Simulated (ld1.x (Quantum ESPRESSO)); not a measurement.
**Plane-wave convergence, ultrasoft potential for Np (Z = 93)**

- Element: neptunium (Np)
- Generator: ld1.x (Quantum ESPRESSO) 7.5
- Type: ultrasoft
- Functional: LDA (PZ)
- Relativity: non-relativistic
- Frozen core: [Xe] 4f14 5d10
- Valence charge: 15
- Reference configuration: 5f4 6s2 6p6 6d1 7s2 7p0
- Partial waves: 6s (bound): rcut 2.20, rcutus 2.90 bohr; 7s (bound): rcut 2.20, rcutus 2.90 bohr; 6p (bound): rcut 2.40, rcutus 2.50 bohr; 7p (bound, empty): rcut 2.40, rcutus 2.50 bohr; 6d (bound): rcut 2.15, rcutus 2.50 bohr; 6d channel at 1.7 Ry: rcut 2.15, rcutus 2.50 bohr; 5f (bound): rcut 1.20, rcutus 1.25 bohr; 5f channel at 1.9 Ry: rcut 1.20, rcutus 1.25 bohr
- Local potential: all-electron potential smoothed inside 1.75 bohr (lloc = -1)
- Core correction: Bessel-smoothed model core inside 1.30 bohr
- Augmentation charge: PSQ, inside the norm-conserving radii

The pseudo-atom Hamiltonian at the reference potential is diagonalised in spherical Bessel functions j_l(qr) that vanish at 20 bohr, with q² up to the cutoff. All-electron valence levels (Ry): 6s -2.7233, 7s -0.2648, 6p -1.6860, 7p -0.1095, 6d -0.2867, 5f -0.8280.

Question: How do the lowest levels (Ry) of each channel move with the cutoff, and are there ghosts?

Answer:

| cutoff (Ry) | s #1 | s #2 | s #3 | s #4 | p #1 | p #2 | p #3 | d #1 | f #1 | f #2 | Σ f·Δε (mRy) |
| --- | --- | --- | --- | --- | --- | --- | --- | --- | --- | --- | --- |
| 8 | -2.7231 | -0.2628 | 0.0037 | 0.1231 | -1.6677 | -0.1044 | 0.0461 | -0.2648 | 0.0873 | 0.1839 | 3798.5 |
| 15 | -2.7233 | -1.7915 | -0.2645 | 0.0035 | -1.6859 | -0.1092 | 0.0445 | -0.2861 | 0.0870 | 0.1808 | 3663.0 |
| 30 | -4.2992 | -2.7233 | -0.2648 | 0.0035 | -1.6860 | -0.1095 | 0.0444 | -0.2867 | 0.0795 | 0.1183 | 3630.8 |
| 45 | -4.4514 | -2.7233 | -0.2648 | 0.0035 | -1.6861 | -0.1095 | 0.0444 | -0.2867 | -0.4211 | 0.0883 | 1628.0 |
| 60 | -4.4616 | -2.7233 | -0.2648 | 0.0035 | -1.6861 | -0.1095 | 0.0444 | -0.2867 | -0.7184 | 0.0880 | 438.9 |
| 90 | -4.4624 | -2.7233 | -0.2648 | 0.0035 | -1.6861 | -0.1095 | 0.0444 | -0.2867 | -0.8261 | 0.0880 | 8.2 |
| 140 | -4.4624 | -2.7233 | -0.2648 | 0.0035 | -1.6861 | -0.1095 | 0.0444 | -0.2867 | -0.8278 | 0.0880 | 1.3 |
| 200 | -4.4624 | -2.7233 | -0.2648 | 0.0035 | -1.6861 | -0.1095 | 0.0444 | -0.2867 | -0.8280 | 0.0880 | 0.4 |
| 400 | -4.4624 | -2.7233 | -0.2648 | 0.0035 | -1.6861 | -0.1095 | 0.0444 | -0.2867 | -0.8281 | 0.0880 | 0.0 |

Result: ghost state, extra bound levels that the all-electron valence spectrum of the same l lacks: s at -60.7 eV (a true bound ghost makes a file unfit for plane-wave use); 10 mRy is reached at 90 Ry and 1 mRy at 160 Ry.

Test run stopped at test 8 of 9 (negative rho).

Cost: the run behind this took 2.5 s of wall time on one thread (processor not recorded).
